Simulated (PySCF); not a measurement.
Identify the unknown among the candidates.

All candidates are C5H8O2.

* UV, strongest line: among the 8 lowest singlet transitions: S4 at 7.12 eV (174 nm, f = 0.028) [TDDFT B3LYP/def2-SVPD]
* Triplet: lowest triplet excitation (Tamm–Dancoff): 3.71 eV [TDA B3LYP/def2-SVPD]
* Polarisability: 64.9 au [B3LYP/def2-SVPD]
* UV, first state: lowest singlet excitation: 4.21 eV (295 nm, f = 0.000) [TDDFT B3LYP/def2-SVPD]
* Dipole: 2.36 D [B3LYP/def2-SVPD]
* Rotational structure: rotational constants A, B, C: 5.899, 2.041, 1.611 GHz [GFN2-xTB]

Electronic properties: PySCF, gas phase, density fitting. Levels stand in brackets. The structure is a single GFN2-xTB conformer in the gas phase; no vibrational or solvent corrections.

Question: Which candidate is it?
A. `O=COCC1CC1`
B. `C[C@@H]1CC(=O)CO1`
C. `C=COCCC=O`

Answer: B. It is `C[C@@H]1CC(=O)CO1`. Numbering: `[CH3:1][C@@H:2]1[CH2:3][C:4](=[O:5])[CH2:6][O:7]1`. Its formula, C5H8O2, gives 2 degrees of unsaturation: 1 ring and 1 π bond in the structure found. S1 is mainly HOMO→LUMO (weight 0.94); the largest Löwdin shares of the orbital it empties are 0.44 on the ketone oxygen, 0.16 on the cyclic ether oxygen, 0.11 on the sp3 carbon next to a carbonyl and 0.10 on the ketone carbonyl carbon, of the orbital it fills 0.39 on the ketone carbonyl carbon, 0.31 on the ketone oxygen, 0.09 on the sp3 carbon next to a carbonyl and 0.08 on an sp3 carbon bound to oxygen. The optimised geometry has point group C1 and is an asymmetric top.

The others, at the same levels:
- `O=COCC1CC1` fails: its computed lowest singlet excitation is 5.90 eV (210 nm, f = 0.001) (against 4.21 eV), lowest triplet excitation (Tamm–Dancoff) is 5.36 eV (against 3.71 eV) and strongest line among the 8 lowest singlet transitions is S7 at 8.11 eV (153 nm, f = 0.074) (against S4 at 7.12 eV).
- `C=COCCC=O` fails: its computed static isotropic polarisability is 69.5 au (against 64.9 au), rotational constant A is 8.828 GHz (against 5.899 GHz) and smallest rotational constant is 1.078 GHz (against 1.611 GHz).

Each candidate is one conformer, not necessarily the lowest. The conformers computed, where there is a choice (atom-mapped SMILES and torsion angles):
- `[O:1]=[CH:2][O:3][CH2:4][CH:5]1[CH2:6][CH2:7]1`: O1–C2–O3–C4 -1°, C2–O3–C4–C5 -81°, O3–C4–C5–C6 -148°
- `[CH2:1]=[CH:2][O:3][CH2:4][CH2:5][CH:6]=[O:7]`: C1–C2–O3–C4 0°, C2–O3–C4–C5 180°, O3–C4–C5–C6 -66°, C4–C5–C6–O7 -137°

The conformers of `C[C@@H]1CC(=O)CO1` aren't listed.

Timing: 3 timed runs behind this (TDDFT B3LYP/def2-SVPD; inputs of 15 atoms) took 30 to 59 s of wall time each, on one thread of Arm Neoverse N1 (where recorded). Some hosts were shared with other jobs, which can slow a run.
